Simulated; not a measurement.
CH8FNSi2 can be A, `NC(F)([SiH3])[SiH3]`, or B, `F[SiH2]NC[SiH3]`.

Gas-phase electronic energies from the program, PBE0-D4/def2-TZVP geometries. CCSD(T)/CBS is the MP2 limit (def2-TZVPP, def2-QZVPP) plus CCSD(T) − MP2 in def2-TZVPP, frozen cores. DFT in def2-TZVPP. B3LYP here is the variant with VWN-RPA as its local correlation; programs differ in this. One conformer a species, not always the lowest.

**Question.** Which isomer does CCSD(T)/CBS put lower? Give the gap. (An estimate is asked.)

**Answer.** The program gave: B, by 65.3 kcal/mol.

**Question.** Give E(B) − E(A) in kcal/mol with ωB97M-V, CCSD/def2-TZVPP, MP2/def2-TZVPP, PBE0-D4, B3LYP-D4, PBE-D4, HF/def2-TZVPP. (Estimate.)

**Answer.** Computed: ωB97M-V -62.8, CCSD/def2-TZVPP -65.6, MP2/def2-TZVPP -67.3, PBE0-D4 -61.1, B3LYP-D4 -62.1, PBE-D4 -57.4, HF/def2-TZVPP -68.7. None reverses the order clearly.

Largest T1 diagnostic: 0.013.

From PBE to PBE0 (25 % exact exchange), in def2-TZVPP and without D4, E(B) − E(A) moves by −3.7 kcal/mol. In def2-TZVPP, CCSD(T) changes the Hartree–Fock value by +4.3 kcal/mol (the triples alone add +1.2 kcal/mol) and MP2 changes it by +1.4 kcal/mol.

Wall-clock times of runs on species here (13 atoms): PBE-D4/def2-TZVPP single point (2 runs), 1.6 to 1.9 s each; CCSD(T)/def2-TZVPP single point (2 runs), 86 s to 1.9 min each. They ran on 4 threads of Intel Xeon 6975P-C or Intel Xeon Platinum 8559C. The hosts were shared with other jobs. The program was a development build.
